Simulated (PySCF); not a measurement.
PySCF input for ClF3H2OSi2, SMILES F[Si](F)(F)O[SiH2]Cl, PBE/def2-TZVP. Coordinates come from a PBE0-D3(BJ)/def2-SVP optimisation. The structure was generated by enumeration, and PubChem lists no compound with its InChIKey, so it may never have been made. One conformer was computed; it need not be the lowest.

```python
import numpy as np
from pyscf import gto, scf, dft, lo
from pyscf.data import radii
from pyscf.prop.polarizability import rks as pol

mol = gto.M(
    atom='''
    Si    1.07565235   -0.67190444    0.47504666
    F     1.50005990   -1.82154259    1.49065128
    F     1.70056816   -1.01005114   -0.94988255
    F     1.70529506    0.70240404    0.97994652
    O    -0.53264655   -0.58037064    0.40179130
    Si   -1.88096679    0.30411454    0.00950811
    Cl   -1.37516611    1.67968184   -1.43298889
    H    -2.89171974   -0.62803164   -0.53866193
    H    -2.34819009    1.02817151    1.21493894
    ''',
    basis='def2-TZVP',
    charge=0,
    spin=0,
    max_memory=1600,
    verbose=4,
)
mf = dft.RKS(mol, xc='pbe').density_fit(auxbasis='def2-universal-jkfit')
mf.grids.level = 3
mf.conv_tol = 1e-10
mf.max_cycle = 100
mf.kernel()
mf.analyze()

# [left out here: the lines that compute and print the populations, bond orders and multipoles]
```

Output:

```
PySCF version 2.14.0

[INPUT] verbose = 4
[INPUT] num. atoms = 9
[INPUT] num. electrons = 82
[INPUT] charge = 0
[INPUT] spin (= nelec alpha-beta = 2S) = 0
[INPUT] symmetry False subgroup None
[INPUT] Mole.unit = angstrom
[INPUT] Symbol           X                Y                Z      unit          X                Y                Z       unit  Magmom
[INPUT]  1 Si     1.075652350000  -0.671904440000   0.475046660000 AA    2.032688346745  -1.269715373479   0.897708083789 Bohr   0.0
[INPUT]  2 F      1.500059900000  -1.821542590000   1.490651280000 AA    2.834702381442  -3.442216619331   2.816922666432 Bohr   0.0
[INPUT]  3 F      1.700568160000  -1.010051140000  -0.949882550000 AA    3.213608078556  -1.908720026405  -1.795017870003 Bohr   0.0
[INPUT]  4 F      1.705295060000   0.702404040000   0.979946520000 AA    3.222540624974   1.327351264388   1.851830539521 Bohr   0.0
[INPUT]  5 O     -0.532646550000  -0.580370640000   0.401791300000 AA   -1.006556100694  -1.096741560339   0.759275516233 Bohr   0.0
[INPUT]  6 Si    -1.880966790000   0.304114540000   0.009508110000 AA   -3.554512082502   0.574693191098   0.017967723862 Bohr   0.0
[INPUT]  7 Cl    -1.375166110000   1.679681840000  -1.432988890000 AA   -2.598687323684   3.174138654006  -2.707956541644 Bohr   0.0
[INPUT]  8 H     -2.891719740000  -0.628031640000  -0.538661930000 AA   -5.464558337598  -1.186807797161  -1.017923521430 Bohr   0.0
[INPUT]  9 H     -2.348190090000   1.028171510000   1.214938940000 AA   -4.437436158518   1.942962562981   2.295901854669 Bohr   0.0

nuclear repulsion = 576.240169537564
number of shells = 91
number of NR pGTOs = 389
number of NR cGTOs = 247
basis = def2-TZVP
ecp = {}


[settings echo left out]
init E= -1415.45527039448
  HOMO = -0.327258410024985  LUMO = -0.0667772343441953  gap/eV = 7.08805
cycle= 1 E= -1414.61647077967  delta_E= 0.839  |g|= 1.24  |ddm|= 2.81
  HOMO = -0.186492882739973  LUMO = -0.0314407124437525  gap/eV = 4.21918
cycle= 2 E= -1413.87914520171  delta_E= 0.737  |g|= 2.43  |ddm|= 1.74
  HOMO = -0.280538201637063  LUMO = -0.0464969584884586  gap/eV = 6.36859
cycle= 3 E= -1414.84733160633  delta_E= -0.968  |g|= 0.213  |ddm|= 1.22
  HOMO = -0.292207528481667  LUMO = -0.0413143279255588  gap/eV = 6.82715
cycle= 4 E= -1414.85334553635  delta_E= -0.00601  |g|= 0.146  |ddm|= 0.194
  HOMO = -0.294873660208443  LUMO = -0.0437568060044999  gap/eV = 6.83324
cycle= 5 E= -1414.85671854334  delta_E= -0.00337  |g|= 0.0256  |ddm|= 0.0674
  HOMO = -0.292383214213209  LUMO = -0.043324347369198  gap/eV = 6.77724
cycle= 6 E= -1414.85682547632  delta_E= -0.000107  |g|= 0.00705  |ddm|= 0.0206
  HOMO = -0.292703495909563  LUMO = -0.0432831301314138  gap/eV = 6.78707
cycle= 7 E= -1414.856833982  delta_E= -8.51e-06  |g|= 0.00208  |ddm|= 0.0062
  HOMO = -0.292629734534218  LUMO = -0.0433404550519527  gap/eV = 6.78351
cycle= 8 E= -1414.85683502846  delta_E= -1.05e-06  |g|= 0.000649  |ddm|= 0.00187
  HOMO = -0.292606167415371  LUMO = -0.0433154547346357  gap/eV = 6.78355
cycle= 9 E= -1414.85683512766  delta_E= -9.92e-08  |g|= 0.000135  |ddm|= 0.000524
  HOMO = -0.2926235074761  LUMO = -0.0433249547124923  gap/eV = 6.78376
cycle= 10 E= -1414.85683513126  delta_E= -3.6e-09  |g|= 5.93e-05  |ddm|= 0.000139
  HOMO = -0.292625249409699  LUMO = -0.043325683853304  gap/eV = 6.78379
cycle= 11 E= -1414.85683513149  delta_E= -2.32e-10  |g|= 4.32e-05  |ddm|= 4.12e-05
  HOMO = -0.292622505342083  LUMO = -0.0433239480103569  gap/eV = 6.78376
cycle= 12 E= -1414.85683513179  delta_E= -2.93e-10  |g|= 4.17e-06  |ddm|= 2.36e-05
  HOMO = -0.292622468775603  LUMO = -0.0433240910184303  gap/eV = 6.78375
cycle= 13 E= -1414.85683513179  delta_E= 6.82e-13  |g|= 1.32e-06  |ddm|= 3.3e-06
  HOMO = -0.292622414312185  LUMO = -0.0433240215897677  gap/eV = 6.78375
Extra cycle  E= -1414.85683513179  delta_E= -3.87e-12  |g|= 2.76e-06  |ddm|= 2.08e-06
converged SCF energy = -1414.85683513179
**** SCF Summaries ****
Total Energy =                       -1414.856835131790831
Nuclear Repulsion Energy =             576.240169537563588
One-electron Energy =                -3109.861882943524506
Two-electron Energy =                 1118.764878274170087
Two-electron Coulomb Energy =         1229.002618164260184
DFT Exchange-Correlation Energy =     -110.237739890090012
HOMO-LUMO gap [eV] =                     6.783754798535246
**** MO energy ****
MO #1   energy= -100.67157469199   occ= 2
MO #2   energy= -65.5246274067916  occ= 2
MO #3   energy= -65.4793011869989  occ= 2
MO #4   energy= -24.2783613760676  occ= 2
MO #5   energy= -24.2776994812189  occ= 2
MO #6   energy= -24.277519970516   occ= 2
MO #7   energy= -18.7976212022457  occ= 2
MO #8   energy= -9.18703467588682  occ= 2
MO #9   energy= -7.00732884413746  occ= 2
MO #10  energy= -7.0017379282445   occ= 2
MO #11  energy= -7.00122312777106  occ= 2
MO #12  energy= -5.15880192426081  occ= 2
MO #13  energy= -5.11994032147629  occ= 2
MO #14  energy= -3.5699983487242   occ= 2
[...]
pop of  1 F 4f-1          0.00009
pop of  1 F 4f+0          0.00004
pop of  1 F 4f+1          0.00002
pop of  1 F 4f+2          0.00008
pop of  1 F 4f+3          0.00004
pop of  2 F 1s            1.99995
pop of  2 F 2s            1.84053
pop of  2 F 3s            0.00267
pop of  2 F 4s            0.00051
pop of  2 F 5s            0.00008
pop of  2 F 2px           1.89175
pop of  2 F 2py           1.90471
pop of  2 F 2pz           1.80324
pop of  2 F 3px           0.00131
pop of  2 F 3py           0.00137
pop of  2 F 3pz           0.00051
pop of  2 F 4px           0.00037
pop of  2 F 4py           0.00023
pop of  2 F 4pz           0.00118
pop of  2 F 3dxy          0.00053
pop of  2 F 3dyz          0.00220
pop of  2 F 3dz^2         0.00372
pop of  2 F 3dxz          0.00300
pop of  2 F 3dx2-y2       0.00053
pop of  2 F 4dxy          0.00009
pop of  2 F 4dyz          0.00039
pop of  2 F 4dz^2         0.00068
pop of  2 F 4dxz          0.00054
pop of  2 F 4dx2-y2       0.00011
pop of  2 F 4f-3          0.00000
pop of  2 F 4f-2          0.00004
pop of  2 F 4f-1          0.00007
pop of  2 F 4f+0          0.00009
pop of  2 F 4f+1          0.00012
pop of  2 F 4f+2          0.00004
pop of  2 F 4f+3          0.00000
pop of  3 F 1s            1.99995
pop of  3 F 2s            1.84118
pop of  3 F 3s            0.00274
pop of  3 F 4s            0.00050
pop of  3 F 5s            0.00008
pop of  3 F 2px           1.89244
pop of  3 F 2py           1.81117
pop of  3 F 2pz           1.89777
pop of  3 F 3px           0.00128
pop of  3 F 3py           0.00060
pop of  3 F 3pz           0.00131
pop of  3 F 4px           0.00038
pop of  3 F 4py           0.00112
pop of  3 F 4pz           0.00030
pop of  3 F 3dxy          0.00278
pop of  3 F 3dyz          0.00243
pop of  3 F 3dz^2         0.00129
pop of  3 F 3dxz          0.00072
pop of  3 F 3dx2-y2       0.00267
pop of  3 F 4dxy          0.00050
pop of  3 F 4dyz          0.00044
pop of  3 F 4dz^2         0.00024
pop of  3 F 4dxz          0.00013
pop of  3 F 4dx2-y2       0.00049
pop of  3 F 4f-3          0.00006
pop of  3 F 4f-2          0.00005
pop of  3 F 4f-1          0.00005
pop of  3 F 4f+0          0.00004
pop of  3 F 4f+1          0.00001
pop of  3 F 4f+2          0.00005
pop of  3 F 4f+3          0.00009
pop of  4 O 1s            1.99993
pop of  4 O 2s            1.60759
pop of  4 O 3s            0.00190
pop of  4 O 4s            0.00120
pop of  4 O 5s            0.00016
pop of  4 O 2px           1.57590
pop of  4 O 2py           1.77554
pop of  4 O 2pz           1.80676
pop of  4 O 3px           0.00158
pop of  4 O 3py           0.00394
pop of  4 O 3pz           0.00440
pop of  4 O 4px           0.00312
pop of  4 O 4py           0.00099
pop of  4 O 4pz           0.00068
pop of  4 O 3dxy          0.00196
pop of  4 O 3dyz          0.00100
pop of  4 O 3dz^2         0.00148
pop of  4 O 3dxz          0.00078
pop of  4 O 3dx2-y2       0.00250
pop of  4 O 4dxy          0.00033
pop of  4 O 4dyz          0.00019
pop of  4 O 4dz^2         0.00026
pop of  4 O 4dxz          0.00018
pop of  4 O 4dx2-y2       0.00036
pop of  4 O 4f-3          0.00050
pop of  4 O 4f-2          0.00014
pop of  4 O 4f-1          0.00008
pop of  4 O 4f+0          0.00022
pop of  4 O 4f+1          0.00036
pop of  4 O 4f+2          0.00023
pop of  4 O 4f+3          0.00052
pop of  5 Si 1s           1.99998
pop of  5 Si 2s           1.99957
pop of  5 Si 3s           1.01752
pop of  5 Si 4s           0.00692
pop of  5 Si 5s           0.00037
pop of  5 Si 2px          1.99980
pop of  5 Si 2py          1.99980
pop of  5 Si 2pz          1.99980
pop of  5 Si 3px          0.60002
pop of  5 Si 3py          0.66333
pop of  5 Si 3pz          0.72228
pop of  5 Si 4px          0.01012
pop of  5 Si 4py          0.01404
pop of  5 Si 4pz          0.01456
pop of  5 Si 5px          0.00145
pop of  5 Si 5py          0.00122
pop of  5 Si 5pz          0.00073
pop of  5 Si 6px          0.00018
pop of  5 Si 6py          0.00010
pop of  5 Si 6pz          0.00007
pop of  5 Si 3dxy         0.01218
pop of  5 Si 3dyz         0.01013
pop of  5 Si 3dz^2        0.01098
pop of  5 Si 3dxz         0.01246
pop of  5 Si 3dx2-y2      0.01108
pop of  5 Si 4dxy         0.00304
pop of  5 Si 4dyz         0.00347
pop of  5 Si 4dz^2        0.00151
pop of  5 Si 4dxz         0.00184
pop of  5 Si 4dx2-y2      0.00126
pop of  5 Si 4f-3         0.00062
pop of  5 Si 4f-2         0.00133
pop of  5 Si 4f-1         0.00111
pop of  5 Si 4f+0         0.00035
pop of  5 Si 4f+1         0.00029
pop of  5 Si 4f+2         0.00036
pop of  5 Si 4f+3         0.00036
pop of  6 Cl 1s           1.99999
pop of  6 Cl 2s           1.99963
pop of  6 Cl 3s           1.86209
pop of  6 Cl 4s           0.00133
pop of  6 Cl 5s           0.00021
pop of  6 Cl 2px          1.99989
pop of  6 Cl 2py          1.99988
pop of  6 Cl 2pz          1.99988
pop of  6 Cl 3px          1.87901
pop of  6 Cl 3py          1.75573
pop of  6 Cl 3pz          1.74004
pop of  6 Cl 4px          0.00107
pop of  6 Cl 4py          0.00184
pop of  6 Cl 4pz          0.00206
pop of  6 Cl 5px          0.00019
pop of  6 Cl 5py          0.00033
pop of  6 Cl 5pz          0.00036
pop of  6 Cl 6px          0.00008
pop of  6 Cl 6py          0.00011
pop of  6 Cl 6pz          0.00012
pop of  6 Cl 3dxy         0.00282
pop of  6 Cl 3dyz         0.00839
pop of  6 Cl 3dz^2        0.00347
pop of  6 Cl 3dxz         0.00304
pop of  6 Cl 3dx2-y2      0.00279
pop of  6 Cl 4dxy         0.00023
pop of  6 Cl 4dyz         0.00041
pop of  6 Cl 4dz^2        0.00035
pop of  6 Cl 4dxz         0.00028
pop of  6 Cl 4dx2-y2      0.00024
pop of  6 Cl 4f-3         0.00010
pop of  6 Cl 4f-2         0.00038
pop of  6 Cl 4f-1         0.00051
pop of  6 Cl 4f+0         0.00019
pop of  6 Cl 4f+1         0.00012
pop of  6 Cl 4f+2         0.00039
pop of  6 Cl 4f+3         0.00013
pop of  7 H 1s            1.07470
pop of  7 H 2s            0.00487
pop of  7 H 3s            0.00102
pop of  7 H 2px           0.00199
pop of  7 H 2py           0.00204
pop of  7 H 2pz           0.00093
pop of  8 H 1s            1.07848
pop of  8 H 2s            0.00473
pop of  8 H 3s            0.00111
pop of  8 H 2px           0.00044
pop of  8 H 2py           0.00141
pop of  8 H 2pz           0.00315
 [note: PySCF takes these on meta-Lowdin orbitals]
 ** Mulliken atomic charges  **
charge of    0Si =      1.74456
charge of    1F =     -0.45949
charge of    2F =     -0.46060
charge of    3F =     -0.46286
charge of    4O =     -0.79481
charge of    5Si =      0.87575
charge of    6Cl =     -0.26770
charge of    7H =     -0.08555
charge of    8H =     -0.08931
Dipole moment(X, Y, Z, Debye): -1.93868, -0.05100,  0.38035
Mulliken charges [ 0.8162 -0.2472 -0.249  -0.2518 -0.2542  0.4032 -0.201  -0.007  -0.0093] spin [0. 0. 0. 0. 0. 0. 0. 0. 0.]
lowdin charges [-0.3191  0.0704  0.0694  0.067   0.0637 -0.1337  0.2474 -0.0321 -0.033 ] spin [0. 0. 0. 0. 0. 0. 0. 0. 0.]
meta_lowdin charges [ 1.7446 -0.4595 -0.4606 -0.4629 -0.7948  0.8758 -0.2677 -0.0856 -0.0893] spin [0. 0. 0. 0. 0. 0. 0. 0. 0.]
IAO charges [ 1.8831 -0.4968 -0.4972 -0.4992 -0.8519  0.9992 -0.2934 -0.1197 -0.124 ] spin [0. 0. 0. 0. 0. 0. 0. 0. 0.]
bond order Si1-F2: Mayer 1.219, Wiberg (Lowdin) 1.770
bond order Si1-F3: Mayer 1.210, Wiberg (Lowdin) 1.769
bond order Si1-F4: Mayer 1.200, Wiberg (Lowdin) 1.763
bond order Si1-O5: Mayer 1.235, Wiberg (Lowdin) 1.621
bond order Si1-Si6: Mayer 0.071, Wiberg (Lowdin) 0.200
bond order O5-Si6: Mayer 1.144, Wiberg (Lowdin) 1.546
bond order Si6-Cl7: Mayer 1.209, Wiberg (Lowdin) 1.889
bond order Si6-H8: Mayer 0.926, Wiberg (Lowdin) 0.945
bond order Si6-H9: Mayer 0.924, Wiberg (Lowdin) 0.944
dipole / D [-1.9387 -0.051   0.3804] traceless quadrupole (Buckingham) / D A [[ 3.6952  1.4835 -2.1667]
 [ 1.4835 -2.2838  1.4119]
 [-2.1667  1.4119 -1.4113]]
ESP charges [ 0.9171 -0.2524 -0.2525 -0.2525 -0.2805  0.1591 -0.088   0.0268  0.0229]
Isotropic polarizability 59.6865021812
Polarizability anisotropy 3.32702053064
 [note: both in bohr^3. PySCF forms this anisotropy from the diagonal elements alone, so it depends on the orientation of the axes; the off-diagonal elements here (xy -2.19, xz 0.52, yz -6.19) make the true anisotropy much larger]
```

The calculation finished and met its thresholds.

Cost: about 2.4 core-minutes (a rough figure).
